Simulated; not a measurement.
The numbers below are computed, except where a source is named.
All-electron atom: the hassium ion Hs12+ in [Rn] 5f10 (the NIST ground configuration).

Level of theory: Dirac Kohn-Sham, BLYP, spin-unpolarised, spherical densities, finite nucleus; open shells fill j = l - 1/2 first; Fermi nuclear charge, rms radius 5.97 fm (estimated from 0.836 A^(1/3) + 0.57 fm) (a radial shooting solver on a logarithmic mesh with Libxc functionals).

Energy parts (eV):
part                       energy
total                 -1165207.46
kinetic                1600414.15
electron-nucleus      -3147685.71
Hartree                 399629.74
exchange-correlation    -17565.64

Orbitals (lengths in bohr, moments of r in powers of bohr; <r^-3> diverges for s and p1/2; r(max) is where P^2 peaks; r(90%) holds 90 % of the orbital's charge):
| orbital | occ. | eigenvalue (eV) | <r^-3> | r(90%) | <r^4> | r(max) |
|---|---|---|---|---|---|---|
| 1s1/2 | 2 | -173704.8 | - | 0.0199 | 7.872e-08 | 0.005810 |
| 2s1/2 | 2 | -34846.81 | - | 0.0695 | 9.692e-06 | 0.03715 |
| 2p1/2 | 2 | -33898.89 | - | 0.0589 | 5.156e-06 | 0.02481 |
| 2p3/2 | 4 | -25065.78 | 64360 | 0.0759 | 0.00001385 | 0.03611 |
| 3s1/2 | 2 | -9396.862 | - | 0.169 | 0.0003469 | 0.1064 |
| 3p1/2 | 2 | -8938.459 | - | 0.161 | 0.0002824 | 0.09709 |
| 3p3/2 | 4 | -6820.825 | 17180 | 0.192 | 0.0005758 | 0.1191 |
| 3d3/2 | 4 | -6101.097 | 3105 | 0.171 | 0.0003493 | 0.09031 |
| 3d5/2 | 6 | -5722.764 | 2133 | 0.179 | 0.0004206 | 0.09579 |
| 4s1/2 | 2 | -2779.609 | - | 0.351 | 0.006570 | 0.2355 |
| 4p1/2 | 2 | -2558.386 | - | 0.349 | 0.006382 | 0.2299 |
| 4p3/2 | 4 | -1963.504 | 4951 | 0.407 | 0.01183 | 0.2705 |
| 4d3/2 | 4 | -1617.642 | 869.3 | 0.405 | 0.01137 | 0.2565 |
| 4d5/2 | 6 | -1517.842 | 576.7 | 0.420 | 0.01324 | 0.2672 |
| 4f5/2 | 6 | -1063.208 | 155.0 | 0.404 | 0.01119 | 0.2196 |
| 4f7/2 | 8 | -1034.271 | 141.4 | 0.412 | 0.01202 | 0.2242 |
| 5s1/2 | 2 | -850.1559 | - | 0.684 | 0.09711 | 0.4713 |
| 5p1/2 | 2 | -753.2591 | - | 0.703 | 0.1072 | 0.4768 |
| 5p3/2 | 4 | -585.8906 | 1392 | 0.816 | 0.1956 | 0.5535 |
| 5d3/2 | 4 | -443.4640 | 220.2 | 0.881 | 0.2613 | 0.5746 |
| 5d5/2 | 6 | -418.7101 | 143.7 | 0.915 | 0.3045 | 0.5965 |
| 5f5/2 | 6 | -251.0120 | 28.92 | 1.09 | 0.6074 | 0.6472 |
| 5f7/2 | 4 | -245.7680 | 26.09 | 1.11 | 0.6531 | 0.6589 |
| 6s1/2 | 2 | -298.6219 | - | 1.35 | 1.464 | 0.9269 |
| 6p1/2 | 2 | -262.6037 | - | 1.43 | 1.836 | 0.9702 |
| 6p3/2 | 4 | -221.5770 | 342.4 | 1.64 | 3.239 | 1.127 |
| 6d3/2 | 0 | -173.1454 | 47.88 | 1.89 | 5.536 | 1.266 |
| 6d5/2 | 0 | -167.7503 | 31.69 | 1.95 | 6.276 | 1.311 |
| 7s1/2 | 0 | -148.6252 | - | 2.44 | 15.99 | 1.761 |

The highest occupied level is 6p3/2 at -221.58 eV. Summed over all electrons, <r^2> = 26.85 bohr^2, which gives a Langevin (diamagnetic) susceptibility term of -21.3 x 10^-6 cm^3/mol. The density falls to 0.001 e/bohr^3 at r = 2.38 bohr. For comparison, the ionisation energy in NIST's Atomic Spectra Database is 258 eV (theoretical). In exact Kohn-Sham theory the highest level is minus the ionisation energy, but local and semilocal functionals leave it too shallow, through self-interaction and a potential that decays too fast; potentials with the right tail come closer.

Beside tabulated values, note that spin-unpolarised runs miss the spin-polarisation part of the exchange energy of open shells.

Cost: the run behind this took 0.18 s of wall time on one thread (processor not recorded).
